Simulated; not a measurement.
Ac3+, 86 electrons, occupied as [Rn]. Method: non-relativistic Kohn-Sham, exchange-only B88, spin-polarised, spherical densities, point nucleus; relativity is left out, which matters for an element this heavy; computed with a radial shooting solver on a logarithmic mesh with Libxc functionals.

Normalised radial functions P(r) = r R(r), r in bohr:

r              5d       6s
0.001179   0.0000   0.0316
0.001584   0.0000   0.0409
0.00213    0.0001   0.0523
0.002864   0.0002   0.0655
0.003851   0.0005   0.0799
0.005177   0.0011   0.0939
0.00696    0.0025   0.1041
0.009358   0.0057   0.1053
0.01258    0.0127   0.0904
0.01692    0.0272   0.0517
0.02274    0.0558  -0.0137
0.03058    0.1079  -0.0956
0.04111    0.1929  -0.1614
0.05527    0.3089  -0.1576
0.07431    0.4224  -0.0432
0.09991    0.4485   0.1429
0.1343     0.2744   0.2424
0.1806    -0.1281   0.0901
0.2428    -0.5549  -0.2276
0.3238    -0.6198  -0.3249
0.4354    -0.1133   0.0242
0.5854     0.6838   0.4571
0.787      1.1728   0.3557
1.058      1.0523  -0.2936
1.423      0.5944  -0.8427
1.913      0.2137  -0.8399
2.572      0.0454  -0.4686
3.457      0.0050  -0.1494
4.648      0.0002  -0.0248
6.249      0.0000  -0.0018

5d: eigenvalue -107.40 eV, 2 radial nodes at r = 0.166, 0.455 bohr, <r> = 0.951 bohr, 90 % of the charge inside 1.38 bohr. 6s: eigenvalue -51.873 eV, 5 radial nodes at r = 0.0216, 0.0799, 0.197, 0.429, 0.939 bohr, <r> = 1.78 bohr, 90 % of the charge inside 2.52 bohr.

Cost: the run behind this took 0.28 s (wall time) on one thread (processor not recorded).
